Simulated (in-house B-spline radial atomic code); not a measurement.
Values are calculated unless marked as measured or tabulated.
## Extrapolating the RPA correlation energy in partial waves: No II (No+)

All-electron RPA on PBE orbitals from a B-spline radial code for spherical atoms, scalar-relativistic (spin-free one-electron X2C), finite nucleus, configuration [Rn] 5f14 7s1, highest spin. Without the two-electron picture change, the correlation of inner shells comes somewhat too large for so heavy an element. RPA overbinds a lone outer s electron by self-correlation, and G0W0 tends to as well. With empty states up to angular momentum L the sums are:

```json
{"L": "5", "E_c(L) (hartree)": "-8.335098"}
{"L": "6", "E_c(L) (hartree)": "-8.956921"}
{"L": "7", "E_c(L) (hartree)": "-9.291349"}
{"L": "8", "E_c(L) (hartree)": "-9.485290"}
{"L": "9", "E_c(L) (hartree)": "-9.600122"}
```

For large l each further wave adds A/(l + 1/2)⁴, because the basis must build the cusp where two electrons meet.

Q: Estimate the limit from L = 8 and L = 9.

A: Wave 9 adds -0.114832, against a sum of (l + 1/2)⁻⁴ of 1.22774e-04, so A = -935.31. The sum over l > 9 is ζ(4, 10.5) = 3.3168e-04, close to 1/(3 × 10³) = 3.3333e-04. The tail is -0.310226 and the limit -9.91035 hartree.

Q: How good is the estimate?

A: A run to L = 11 sums to -9.71674 and extrapolates to -9.86949 hartree, 17.64 millihartree from the run before, so it has not settled and is itself too deep. The estimate differs from that by -40.86 millihartree, while the bare sum at L = 9 misses 269.4 millihartree (2.7 %).

Timing: 7 timed runs behind this took 14 to 29 s of wall time each (median 22 s), on one thread (processor not recorded).
